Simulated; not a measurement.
Cost and result up the ladder for `c1ccc(-c2ccc(-c3ccc(-c4ccc(-c5ccc(-c6ccc(-c7ccc(-c8ccc(-c9ccc(-c%10ccccc%10)cc9)cc8)cc7)cc6)cc5)cc4)cc3)cc2)cc1` (102 atoms). Charge 0, multiplicity 1. Geometry: r2SCAN-D4/def2-SVP.

```xyz
102

C   -18.394   -0.826    9.839
C   -17.199   -0.858   10.564
C   -15.973   -0.764    9.905
C   -15.911   -0.633    8.504
C   -14.611   -0.533    7.806
C   -14.431   -1.068    6.516
C   -13.208   -0.972    5.857
C   -12.103   -0.341    6.461
C   -10.804   -0.244    5.765
C    -9.589   -0.337    6.473
C    -8.364   -0.254    5.817
C    -8.292   -0.067    4.421
C    -6.991    0.016    3.726
C    -6.843   -0.427    2.396
C    -5.616   -0.356    1.743
C    -4.473    0.154    2.390
C    -3.167    0.210    1.703
C    -1.968   -0.034    2.400
C    -0.737   -0.001    1.750
C    -0.645    0.287    0.375
C     0.660    0.309   -0.315
C     0.931    1.233   -1.343
C     2.162    1.247   -1.993
C     3.180    0.333   -1.657
C     4.482    0.336   -2.355
C     5.660   -0.084   -1.706
C     6.884   -0.101   -2.368
C     6.994    0.312   -3.710
C     8.292    0.286   -4.413
C     8.639    1.280   -5.347
C     9.865    1.252   -6.008
C    10.799    0.225   -5.772
C    12.098    0.190   -6.477
C    13.245   -0.353   -5.867
C    14.467   -0.393   -6.532
C    14.604    0.112   -7.839
C    15.902    0.067   -8.546
C    16.286    1.102   -9.422
C    17.511    1.059  -10.089
C    18.382   -0.019   -9.896
C    18.015   -1.053   -9.029
C    16.789   -1.011   -8.363
C    13.458    0.658   -8.448
C    12.235    0.695   -7.784
C    10.449   -0.771   -4.840
C     9.227   -0.740   -4.173
C     5.820    0.745   -4.356
C     4.594    0.751   -3.696
C     2.905   -0.593   -0.630
C     1.678   -0.602    0.027
C    -1.843    0.543   -0.319
C    -3.075    0.501    0.328
C    -4.620    0.599    3.718
C    -5.849    0.535    4.368
C    -9.508    0.031    3.715
C   -10.733   -0.059    4.370
C   -12.281    0.194    7.751
C   -13.506    0.102    8.407
C   -17.123   -0.601    7.788
C   -18.349   -0.699    8.447
H   -19.355   -0.901   10.355
H   -17.222   -0.968   11.652
H   -15.046   -0.819   10.482
H   -15.255   -1.603    6.035
H   -13.093   -1.432    4.872
H    -9.606   -0.518    7.552
H    -7.443   -0.378    6.395
H    -7.695   -0.875    1.877
H    -5.531   -0.744    0.723
H    -2.005   -0.276    3.465
H     0.176   -0.189    2.323
H     0.177    1.979   -1.610
H     2.351    2.010   -2.754
H     5.625   -0.370   -0.651
H     7.784   -0.404   -1.823
H     7.952    2.112   -5.528
H    10.118    2.065   -6.694
H    13.188   -0.717   -4.837
H    15.345   -0.789   -6.014
H    15.626    1.963   -9.560
H    17.793    1.880  -10.755
H    19.342   -0.052  -10.418
H    18.683   -1.907   -8.880
H    16.501   -1.840   -7.709
H    13.519    1.026   -9.477
H    11.358    1.088   -8.306
H    11.130   -1.608   -4.663
H     8.972   -1.549   -3.483
H     5.863    1.039   -5.409
H     3.697    1.046   -4.249
H     3.651   -1.348   -0.369
H     1.489   -1.357    0.795
H    -1.808    0.757   -1.392
H    -3.986    0.713   -0.239
H    -3.762    1.037    4.238
H    -5.933    0.931    5.384
H    -9.495    0.219    2.637
H   -11.657    0.056    3.795
H   -11.455    0.726    8.233
H   -13.620    0.565    9.391
H   -17.104   -0.472    6.703
H   -19.278   -0.663    7.870
```

The program on 11 threads of AMD EPYC 7R13 on a shared host and a whole NVIDIA H100 80GB HBM3. Times are rough, and most runs start from the orbitals of an earlier one. PBE0-D4/def2-TZVP serves as the yardstick here, not as an exact answer. Differences are given only for rows in sets of like size (and for xTB, whose basis is part of the method), since another set adds its own error. Binding counts from free atoms at the same level (C triplet, H doublet; other spins of the atoms weren't run), without zero-point energy or a counterpoise term.

Single mean-field runs in def2-SVP, def2-TZVP are fitted with def2-universal-jkfit.

```json
{"level": "PBE0-D4/def2-SVP", "functions": "1050", "binding energy per atom (eV)": "5.57", "difference from PBE0-D4/def2-TZVP (eV)": "–"}
{"level": "PBE0-D4/def2-TZVP (with forces)", "functions": "2112", "binding energy per atom (eV)": "5.48", "difference from PBE0-D4/def2-TZVP (eV)": "0.00"}
{"level": "PBE-D4/def2-TZVP (with forces)", "functions": "2112", "binding energy per atom (eV)": "5.60", "difference from PBE0-D4/def2-TZVP (eV)": "0.12"}
{"level": "PBE-D4/def2-SVP", "functions": "1050", "binding energy per atom (eV)": "5.69", "difference from PBE0-D4/def2-TZVP (eV)": "–"}
{"level": "r2SCAN-D4/def2-TZVP", "functions": "2112", "binding energy per atom (eV)": "5.42", "difference from PBE0-D4/def2-TZVP (eV)": "-0.06"}
```

Problem. Estimate how long each takes.

Solution. PBE-D4/def2-SVP 7 s; PBE0-D4/def2-SVP 8.5 s; r2SCAN-D4/def2-TZVP 13 s; PBE-D4/def2-TZVP (with forces) 14 s; PBE0-D4/def2-TZVP (with forces) 17 s. On shared hardware such times vary by a factor of up to 3.
